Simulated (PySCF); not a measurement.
Molecule: `Brc1ccco1`, C4H3BrO.

Mapped SMILES: `[Br:1][c:2]1[cH:3][cH:4][cH:5][o:6]1`. Each H is labelled by its parent atom.

Geometry PBE0-D3(BJ)/def2-SVP throughout; GIAO in PySCF 2.14, gas phase, one conformer, non-relativistic; equivalent atoms averaged; functional PBE0.

Task: How do the absolute shieldings σ depend on the basis set? (ppm; last column core-seconds on shared hosts with different chips, so compare them loosely)

Result: 
```
  basis set  functions     Br1     C5     C2     C4     C3     O6  H(C5)  H(C4)  H(C3)  core-s
     STO-3G         46  2678.9  114.3  114.6  133.2  134.6  159.3  25.93  26.81  26.96     2.7
   pcSseg-0         76  2170.8   35.8   38.6   69.6   70.3    8.4  25.50  26.42  26.66     6.3
      6-31G         78  2280.2   60.5   62.6   88.9   88.7   34.2  25.19  26.19  26.36     5.2
     6-31G*        108  2244.8   59.5   63.4   86.5   85.9   50.1  24.82  25.77  25.91     7.2
    cc-pVDZ        112  2228.9   57.0   58.0   84.5   84.9   43.5  24.05  24.89  25.05       8
   def2-SVP        117  2199.8   55.3   55.7   82.8   83.6   44.7  24.33  25.01  25.14     7.4
   pcSseg-1        141  2109.1   36.5   41.8   66.2   66.0   14.9  23.85  24.65  24.73      15
aug-cc-pVDZ        178  2240.7   55.7   57.6   83.9   84.6   42.6  23.75  24.76  24.97      21
  def2-TZVP        221  2164.9   39.9   42.2   69.2   69.6   16.1  23.99  24.85  25.03      20
    cc-pVTZ        235  2190.1   41.6   44.9   70.5   70.8   19.5  23.84  24.70  24.87      33
   pcSseg-2        285  2115.1   32.6   35.5   62.7   63.1    9.5  23.72  24.57  24.73      43
```

Task: Which nucleus moves most, in ppm?

Result: Br1 (bromine bonded to C): from 2109.1 ppm with pcSseg-1 to 2678.9 ppm with STO-3G. The smallest spread is 2.21 ppm, at H(C5). Proton shifts span only some 12 ppm, so a few tenths of a ppm matter as much there as several ppm in carbon.

Task: Taking the largest basis, pcSseg-2 (285 functions), as the yardstick, rank the others by their worst heavy-atom deviation.

Result: pcSseg-1 6.3 ppm (141 functions), def2-TZVP 49.8 ppm (221 functions), pcSseg-0 55.6 ppm (76 functions), cc-pVTZ 74.9 ppm (235 functions), def2-SVP 84.7 ppm (117 functions), cc-pVDZ 113.8 ppm (112 functions), aug-cc-pVDZ 125.6 ppm (178 functions), 6-31G* 129.7 ppm (108 functions), 6-31G 165.0 ppm (78 functions), STO-3G 563.8 ppm (46 functions).

Relativistic effects, spin–orbit coupling among them, are left out; they matter for Br and for the light atoms bonded to it.

A small basis that lands close on one nucleus may do so by chance; judge by the trend and by all nuclei.
